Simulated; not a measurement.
`C[N](C)[Y]([OH])[OH]` + `[OH][Cd][O][SiH3]` → `C[N](C)[Y]([OH])[O][SiH3]` + `[OH][Cd][OH]`  (redistribution)

Isolated molecules relaxed with PBE0-D4/def2-TZVP; ΔE leaves out vibrations. CCSD(T)/CBS adds triple-zeta CCSD(T) − MP2 to the extrapolated MP2 energy (def2 sets, frozen cores). Functionals use def2-TZVPP. B3LYP here is the variant with VWN-RPA as its local correlation; programs differ in this. HSE06 is defined as in plane-wave codes. Elements past krypton have def2 core potentials. For Cd, Y outer-core shells are correlated without core-valence functions, which leaves a few kJ/mol of doubt a bond. Each species was taken in one conformer, which may not be the lowest.

`C[N](C)[Y]([OH])[OH]`:

Cartesian coordinates in Å:
```
C -0.011 -1.158 -1.376
N 0.166 -0.495 -0.108
C 0.848 -1.350 0.830
Y -0.500 1.502 0.326
O -1.438 2.472 -1.195
O -0.111 2.174 2.206
H -0.604 -2.083 -1.284
H 0.950 -1.446 -1.833
H -0.529 -0.508 -2.090
H 0.982 -0.847 1.794
H 1.848 -1.647 0.474
H 0.293 -2.284 1.023
H -1.891 3.047 -1.805
H -0.002 2.623 3.039
```

`[OH][Cd][O][SiH3]`:

```xyz
8

O     1.338   -0.437   -3.161
Cd    0.911   -0.233   -1.266
O     0.662    0.055    0.648
Si   -0.618    0.360    1.600
H     0.818   -1.126   -3.581
H    -1.284    1.650    1.248
H    -1.659   -0.706    1.497
H    -0.167    0.438    3.016
```

`C[N](C)[Y]([OH])[O][SiH3]`:

Cartesian coordinates in Å:
```
C 0.945 -1.388 -1.115
N -0.414 -0.947 -0.919
C -1.330 -1.700 -1.739
Y -0.927 0.630 0.432
O -2.895 1.095 0.555
O 0.638 1.515 1.466
Si 1.830 2.230 2.296
H 1.641 -0.813 -0.492
H 1.080 -2.451 -0.857
H 1.274 -1.272 -2.161
H -1.105 -1.599 -2.813
H -1.300 -2.778 -1.512
H -2.360 -1.362 -1.587
H -3.768 1.434 0.728
H 1.344 3.441 3.020
H 2.414 1.303 3.309
H 2.934 2.662 1.389
```

`[OH][Cd][OH]`:

```xyz
5

O     0.141    0.147   -1.963
Cd    0.038    0.174   -0.008
O    -0.027    0.373    1.938
H     0.625   -0.613   -2.293
H    -0.778   -0.081    2.327
```

```csv
level,ΔE (kJ/mol),difference from CCSD(T)/CBS
LDA (SPW92),-9.0,-0.4
PBE-D4,-10.6,-2.0
revPBE-D4,-11.2,-2.6
BLYP-D4,-10.3,-1.7
r2SCAN-D4,-8.8,-0.2
B97M-V,-8.6,0.0
PBE0-D4,-7.6,1.0
B3LYP-D4,-7.8,0.8
r2SCANh-D4,-7.7,0.9
r2SCAN0-D4,-6.3,2.3
HSE06-D4,-7.8,0.8
BHLYP-D4,-4.4,4.2
CAM-B3LYP-D4,-5.2,3.4
ωB97X-V,-4.3,4.3
ωB97M-V,-4.0,4.6
PBE-QIDH,-5.1,3.5
PBE,-10.4,-1.8
revPBE,-11.2,-2.6
r2SCAN,-8.4,0.2
PBE0,-7.3,1.3
B3LYP,-7.9,0.7
r2SCANh,-7.3,1.3
r2SCAN0,-5.8,2.8
HSE06,-7.5,1.1
BHLYP,-4.4,4.2
CAM-B3LYP,-4.8,3.8
LC-ωPBE,-3.0,5.6
RPA@PBE/def2-TZVPP,-7.0,1.6
MP2/def2-SVP,4.5,13.1
CCSD/def2-SVP,3.0,11.6
CCSD(T)/def2-SVP,2.3,10.9
MP2/def2-TZVPP,-4.9,3.7
SCS-MP2/def2-TZVPP,-4.6,4.0
CCSD(T)/def2-TZVPP,-5.7,2.9
HF/def2-QZVPP,-3.0,5.6
MP2/def2-QZVPP,-7.3,1.3
SCS-MP2/def2-QZVPP,-6.9,1.7
HF/CBS(def2),-3.3,5.3
MP2/CBS(def2),-7.8,0.8
CCSD/CBS(def2),-7.9,0.7
CCSD(T)/CBS,-8.6,0
```

Largest T1 diagnostic among the species: 0.017.

Leaving LDA and LC-ωPBE aside and taking each functional with its dispersion term where it has one, the values spread over 7.2 kJ/mol, from revPBE-D4 to ωB97M-V. At CCSD(T), def2-SVP lies +10.9 kJ/mol from the extrapolated value and def2-TZVPP +2.9 kJ/mol.

CCSD(T)/CBS has its own doubt, a few kJ/mol and more with outer-core shells, so smaller differences from it don't rank the levels.

Wall times of runs on species here (5 to 17 atoms): revPBE-D4/def2-TZVPP single point (4 runs), 0.35 to 2.6 s each on 2 to 4 threads, plus one NVIDIA H100 GPU for 2 of the runs; BLYP-D4/def2-TZVPP single point (4 runs), 0.45 to 3.3 s each on 2 to 4 threads, plus one NVIDIA H100 GPU for 2 of the runs; CCSD(T)/def2-SVP single point (4 runs), 1.1 to 8 s each on 2 to 4 threads, plus one NVIDIA H100 GPU for 2 of the runs; r2SCAN0-D4/def2-TZVPP single point (4 runs), 0.85 to 4.4 s each on 2 to 4 threads, plus one NVIDIA H100 GPU for 2 of the runs; wB97M-V/def2-TZVPP single point (4 runs), 1.6 to 11 s each on 2 to 4 threads, plus one NVIDIA H100 GPU for 2 of the runs; PBE0-D4/def2-TZVP vibrational analysis (3 runs), 11 to 90 s each on 2 to 4 threads, plus one NVIDIA H100 GPU for one of the runs. They ran on various AMD EPYC and Arm Neoverse processors. The hosts and some GPUs were shared with other jobs. The program was a development build.
